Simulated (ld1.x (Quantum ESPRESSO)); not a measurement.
## u(r) = r·R(r): atom against pseudo-atom (Cm)

Columns: radius, all-electron u(r) and pseudo u(r) of the 7p shell (level -1.81 eV) of curium in the configuration [Rn] 5f7 6d1 7s1 7p1; PBEsol, scalar-relativistic, TM scheme, ld1.x (Quantum ESPRESSO) 7.5.

| r (bohr) | all-electron | pseudo |
| --- | --- | --- |
| 0.192 | 0.0464 | -0.0055 |
| 0.385 | -0.0233 | -0.0209 |
| 0.578 | -0.1182 | -0.0429 |
| 0.770 | -0.0216 | -0.0669 |
| 0.962 | 0.1058 | -0.0886 |
| 1.155 | 0.1825 | -0.1052 |
| 1.348 | 0.1989 | -0.1162 |
| 1.540 | 0.1706 | -0.1232 |
| 1.732 | 0.1153 | -0.1291 |
| 1.925 | 0.0460 | -0.1370 |
| 2.118 | -0.0275 | -0.1499 |
| 2.310 | -0.0991 | -0.1701 |
| 2.502 | -0.1658 | -0.1994 |
| 2.695 | -0.2262 | -0.2376 |
| 2.888 | -0.2794 | -0.2815 |
| 3.080 | -0.3251 | -0.3252 |
| 3.272 | -0.3637 | -0.3637 |
| 3.465 | -0.3959 | -0.3959 |
| 3.658 | -0.4218 | -0.4218 |
| 3.850 | -0.4419 | -0.4419 |
| 4.043 | -0.4568 | -0.4568 |
| 4.235 | -0.4670 | -0.4670 |
| 4.428 | -0.4730 | -0.4730 |
| 4.620 | -0.4753 | -0.4753 |
| 4.812 | -0.4743 | -0.4743 |
| 5.005 | -0.4704 | -0.4704 |

(1) How many radial nodes do the two functions have?

(2) At about which radius was the pseudo-wave matched?

(3) Is the pseudo-wave norm-conserving?

Results:

(1) The all-electron 7p function has n − l − 1 = 5 (the table is too coarse to show those close to the nucleus); the pseudo-wave has 0, since the states of the same l below it are removed with the core.

(2) 3.25 bohr, where the columns begin to agree (steps of 0.19 bohr).

(3) Yes: the TM scheme keeps the norm inside the radius equal to the all-electron one, which fixes the energy derivative of the logarithmic derivative at the level.

The run behind this took 4.4 s of wall time on one thread (processor not recorded).
